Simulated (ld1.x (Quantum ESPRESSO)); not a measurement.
## Ra TM: all-electron and pseudo phase curves

* Element: Ra
* Generator: ld1.x (Quantum ESPRESSO) 7.5
* Type: norm-conserving Troullier–Martins (Kleinman–Bylander form)
* Functional: PBE
* Relativity: scalar-relativistic
* Frozen core: [Rn]
* Valence charge: 2
* Reference configuration: 6d0 7s1.5 7p0 (charge +0.5)
* Partial waves: 7s (bound): rc 3.55 bohr; 6d (bound, empty): rc 4.05 bohr; 7p (bound, empty): rc 3.45 bohr
* Local potential: the p channel
* Core correction: none

The phase is arctan(r·u′/u) with u = r·R(r), unwrapped; energies in Ry, scanned from -2 to 5 Ry. A pole is an energy at which the radial function vanishes at the test radius. The pseudo phase is shifted by a multiple of π to meet the all-electron one at the reference energy, and phase errors are pseudo minus all-electron; the curves can meet again beyond the range given. Levels narrower than the energy grid can be missing from the lists of poles.

Question: For each channel, where are the poles, and over which energies does the pseudopotential scatter like the atom?

Answer:

```tsv
channel	radius (bohr)	reference energy (Ry)	poles, all-electron	poles, pseudo	unbroken range about the reference energy with phases within 0.05 rad	phase error 1 Ry above the reference energy (rad)
s	4.39	-0.40	0.37, 3.78	0.36, 3.39	below 1.5	-0.005
p	4.39	-0.20	-1.38, 1.19, 4.90	-0.08, 2.05	-1.0 to -0.1	-2.985
d	4.39	-0.27	0.06, 2.60	0.08, 3.49	below 0.5	+0.111
```

Note: ghost states, extra bound levels that the all-electron valence spectrum of the same l lacks: s at -63.8 eV, p at -1.13 eV. A true bound ghost makes a file unfit for plane-wave use.

Phases in the d channel:

```csv
E (Ry),all-electron,pseudo
-2.00,1.395,1.396
-1.52,1.362,1.363
-1.04,1.296,1.298
-0.56,1.028,1.035
-0.08,-1.429,-1.423
0.40,-1.743,-1.710
0.88,-2.130,-1.910
1.36,-4.145,-2.738
1.84,-4.564,-4.283
2.32,-4.673,-4.546
2.80,-4.737,-4.639
3.28,-4.797,-4.693
3.76,-4.896,-4.739
4.24,-5.300,-4.803
4.72,-7.416,-5.186
```

Time and hardware: the calculation behind this took 5.6 s on one thread (processor not recorded).
